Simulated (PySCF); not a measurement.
The aim was a calculation of C₄H₉GeN (SMILES C=[CH][GeH]([NH2])[CH]=C), singlet, geometry from GFN2-xTB with CASSCF(8,7)/STO-3G (PySCF).

PySCF was given this input:
```python
from pyscf import gto, scf, mcscf
import numpy

mol = gto.M(
    atom='''
Ge    0.02264579    0.11566651   -0.47065250
N    -0.34438200    1.75147539    0.24138445
C     1.75060289   -0.67600188    0.06682347
C     2.51993672   -0.21412472    1.03726524
C    -1.45016641   -1.08018438    0.01486330
C    -2.57523003   -0.67519602    0.57833472
H     0.06198296    0.35337573   -1.96533398
H     0.31533609    2.48463552    0.02240926
H    -0.50455397    1.76313389    1.23949933
H     2.06932970   -1.55449936   -0.47801203
H     2.24297235    0.65971770    1.60902848
H     3.45819296   -0.67406072    1.31210043
H    -1.31031637   -2.13462224   -0.18813099
H    -3.37209065   -1.35443332    0.84473081
H    -2.74570337    0.36813845    0.79117706
''',
    basis='sto-3g',
    verbose=4,
)

mf = scf.RHF(mol)
mf.kernel()
mc = mcscf.CASSCF(mf, 7, 9)
mc.fix_spin_(ss=0.0)
mc.kernel()
occ = numpy.linalg.eigvalsh(mc.fcisolver.make_rdm1(mc.ci, mc.ncas, mc.nelecas))[::-1]
ss = mc.fcisolver.spin_square(mc.ci, mc.ncas, mc.nelecas)[0]
print('natural occupations', occ.round(4), ' <S^2>', round(ss, 4))
```

What the program printed (banner, timings and long lists left out):

```
initial guess = minao
damping factor = 0
level_shift factor = 0
DIIS = <class 'pyscf.scf.diis.CDIIS'>
diis_start_cycle = 1
diis_space = 8
diis_damp = 0
SCF conv_tol = 1e-09
SCF conv_tol_grad = None
SCF max_cycles = 50
direct_scf = True
direct_scf_tol = 1e-13
Set gradient conv threshold to 3.16228e-05
Initial guess from minao.
init E= -2258.48773175666
  HOMO = -0.370150193200338  LUMO = -0.00423604358683782  gap/eV = 9.95703
cycle= 1 E= -2260.15826801834  delta_E= -1.67  |g|= 0.593  |ddm|= 4.76
  HOMO = -0.182692498328247  LUMO = 0.318305165358258  gap/eV = 13.63284
cycle= 2 E= -2260.28883217698  delta_E= -0.131  |g|= 0.178  |ddm|= 1.09
  HOMO = -0.29264000827305  LUMO = 0.305287952357928  gap/eV = 16.27045
cycle= 3 E= -2260.29766673946  delta_E= -0.00883  |g|= 0.0575  |ddm|= 0.276
  HOMO = -0.298478342920911  LUMO = 0.304947273615983  gap/eV = 16.42005
cycle= 4 E= -2260.29892497071  delta_E= -0.00126  |g|= 0.0159  |ddm|= 0.0906
  HOMO = -0.296410729697149  LUMO = 0.303781819156831  gap/eV = 16.33207
cycle= 5 E= -2260.29902595614  delta_E= -0.000101  |g|= 0.00362  |ddm|= 0.0289
  HOMO = -0.297713372919125  LUMO = 0.304302113592338  gap/eV = 16.38168
cycle= 6 E= -2260.29903477507  delta_E= -8.82e-06  |g|= 0.00153  |ddm|= 0.00884
  HOMO = -0.297858837208162  LUMO = 0.304273710744225  gap/eV = 16.38486
cycle= 7 E= -2260.29903627098  delta_E= -1.5e-06  |g|= 0.000195  |ddm|= 0.00481
  HOMO = -0.297884041294147  LUMO = 0.304235385913676  gap/eV = 16.38450
cycle= 8 E= -2260.29903628812  delta_E= -1.71e-08  |g|= 7.31e-05  |ddm|= 0.000391
  HOMO = -0.297889804408173  LUMO = 0.304232783183577  gap/eV = 16.38459
cycle= 9 E= -2260.29903629048  delta_E= -2.36e-09  |g|= 1.99e-05  |ddm|= 0.000136
  HOMO = -0.29788725746962  LUMO = 0.304235681740261  gap/eV = 16.38460
cycle= 10 E= -2260.29903629075  delta_E= -2.71e-10  |g|= 3.98e-06  |ddm|= 5.97e-05
  HOMO = -0.297887444888652  LUMO = 0.304235059005064  gap/eV = 16.38459
Extra cycle  E= -2260.29903629077  delta_E= -1.91e-11  |g|= 1.74e-06  |ddm|= 1.02e-05
converged SCF energy = -2260.29903629077
Traceback (most recent call last):
  File "input.py", line 30, in <module>
  File "site-packages/pyscf/mcscf/mc1step.py", line 870, in kernel
  File "site-packages/pyscf/mcscf/casci.py", line 875, in check_sanity
  File "site-packages/pyscf/mcscf/casci.py", line 825, in ncore
AssertionError
```

### Question
What went wrong, and how is it mended?

### Answer
The active electrons leave an odd number for the core. The run stops with an error: `AssertionError`. Mend: 8 active electrons.
```diff
 mf.kernel()
-mc = mcscf.CASSCF(mf, 7, 9)
+mc = mcscf.CASSCF(mf, 7, 8)
 mc.fix_spin_(ss=0.0)
```
The mended run converges to -2260.40083 Eh.
